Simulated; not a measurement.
Reactions of C3H8BFO, SMILES `CCOB(C)F`.

Isolated molecules relaxed with PBE0-D4/def2-TZVP; ΔE leaves out vibrations. CCSD(T)/CBS adds triple-zeta CCSD(T) − MP2 to the extrapolated MP2 energy (def2 sets, frozen cores). This one scheme is used for every species. def2 core potentials past Kr. For Ge, Sb, Sn, W outer-core shells are correlated without core-valence functions, which leaves a few kJ/mol of doubt a bond. Scalar relativity is left out up to krypton. Each species was taken in one conformer, which may not be the lowest.

Question: Order these by ΔE at CCSD(T)/CBS, lowest first. (Best estimate.)
A. `CCOB(C)F` + `[OH][SbH][SiH3]` → `C[O][SbH][SiH3]` + `COB(C)F`
B. `CCOB(C)F` + `[OH][W]([F])(=[S])=[S]` → `C[O][W]([F])(=[S])=[S]` + `COB(C)F`
C. `CCOB(C)F` + GeH₄ → `C[B](F)[GeH3]` + `CCO`
D. `CCOB(C)F` + CH₃OH → `COB(C)F` + `CCO`
E. `CCOB(C)F` + `CCOC` → `CCCOCC` + `CB(O)F`
F. `CCOB(C)F` + `[NH2][SnH3]` → `CC[NH][SnH3]` + `CB(O)F`

Answer: E (-11.7 kcal/mol), F (-2.0 kcal/mol), D (+1.8 kcal/mol), B (+14.1 kcal/mol), A (+18.0 kcal/mol), C (+39.5 kcal/mol).

Largest T1 diagnostic: 0.022, for `[OH][W]([F])(=[S])=[S]`.

Wall times of runs on species here: PBE0-D4/def2-TZVP vibrational analysis (13 runs), 17 s to 5.2 min each. They ran on 2 to 8 threads of various AMD EPYC and Arm Neoverse processors (where recorded). Some shared hosts; development build.
